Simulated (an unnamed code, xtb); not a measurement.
One start relaxed at several levels (xtb for GFN2-xTB, else the unnamed code in def2-TZVP; the unnamed code runs unrestricted): [Si(OH)4]+, ligands placed rigidly round Si2: seesaw.

```xyz
9

O      0.8353     0.9364     1.1237
Si     0.3333    -0.1279     0.0035
O     -0.1688    -1.1921    -1.1167
O      0.2475     1.0674    -1.0937
O     -0.9599    -0.4831     0.9205
H      1.6000     0.7171     1.6475
H     -0.0619    -2.1220    -0.9395
H     -0.3538     0.9691    -1.8258
H     -1.4719     0.2350     1.2806
```
Charge +1, spin multiplicity 2.

Saddle points are followed down their imaginary modes. Bonds are judged by distance (1.2 times the sum of covalent radii, 1.32 for bridging hydrogen, 1.5 where pieces are held stiffly; atoms across a flat four-ring of two O, N, S or halogen bridges, and doubly bridged s-block atoms, are not joined).

The multiplicity alone is fixed; the levels may sit in different spatial states.

| level | first stationary point | lowering from it (kcal/mol) | final structure | point group | O–Si bonds (Å) | O–H bonds (Å) | lowest mode (cm⁻¹) | rough cost (core-s, shared machine) |
|---|---|---|---|---|---|---|---|---|
| GFN2-xTB | first-order saddle, 120i cm⁻¹ | 0.5 | same bonds, tetrahedral | S4 | 1.614 to 1.616 | 0.961 | 30 | - |
| PBE | minimum | 0.0 | same bonds, tetrahedral | C2 | 1.632 to 1.650 | 0.977 to 0.980 | 141 | 700 |
| PBE0 | minimum | 0.0 | same bonds, four-coordinate with largest angles of 118° and 117° | C1 | 1.575 to 1.685 | 0.960 to 0.974 | 170 | 600 |

GFN2-xTB: This xTB method has no spin polarisation; the multiplicity only sets the occupations.
PBE: At the end point <S²> = 0.75.
PBE0: Another start of this set ends 0.76 kcal/mol lower at this level (four-coordinate with largest angles of 124° and 112°; that end against this one: another conformation, H–O–Si–O torsions 29/32/82° against 2/23/26/32/71/79°; C2).
PBE0: At the end point <S²> = 0.76.
